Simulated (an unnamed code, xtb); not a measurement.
GFN2-xTB against CCSD(T) for [GaH2]+, multiplicity 1. Each level is taken at its own relaxed geometries (xtb for GFN2-xTB; the unnamed code for the rest; where no basis is named, def2-TZVP; correlated levels with the program's default frozen cores; DFT functionals carry a dispersion term only where D3 is named).

The structure compared is the lowest at CCSD(T) among those that both levels reach and that pass the checks made (modes over 15 cm⁻¹, clear bonding, no singlet with degenerate open orbitals and, where defined, T1 under 0.022 for singlets or 0.03 for open shells and <S²> within 0.1 of the pure value). Its geometry at CCSD(T):

```xyz
3

Ga     0.0000     0.0000     0.0001
H      1.5277     0.0000    -0.0001
H     -1.5277     0.0000    -0.0001
```
Charge +1, spin multiplicity 1.

```json
[
 {"quantity": "mean Ga–H bond (Å)", "GFN2-xTB": "1.564", "HF": "1.526", "MP2": "1.516", "CCSD(T)": "1.528", "GFN2-xTB − CCSD(T)": "+0.036"},
 {"quantity": "highest mode (cm⁻¹)", "GFN2-xTB": "1657", "HF": "2259", "MP2": "2248", "CCSD(T)": "2182", "GFN2-xTB − CCSD(T)": "-526"},
 {"quantity": "harmonic zero-point energy (kcal/mol)", "GFN2-xTB": "5.28", "HF": "8.34", "MP2": "8.30", "CCSD(T)": "8.02", "GFN2-xTB − CCSD(T)": "-2.74"}
]
```

The ab initio and DFT runs are restricted. Only some starts were tried; other isomers or loose complexes may lie lower. Modes are matched by rank, not by symmetry. 

CCSD(T) is a level with limits of its own, so these are differences from it and not errors. Atoms up to krypton are treated without relativity. Differences are taken before rounding.
Bonds are judged by distance (1.2 times the sum of covalent radii, 1.32 for bridging hydrogen, 1.5 where pieces are held stiffly; atoms across a flat four-ring of two O, N, S or halogen bridges, and doubly bridged s-block atoms, are not joined).
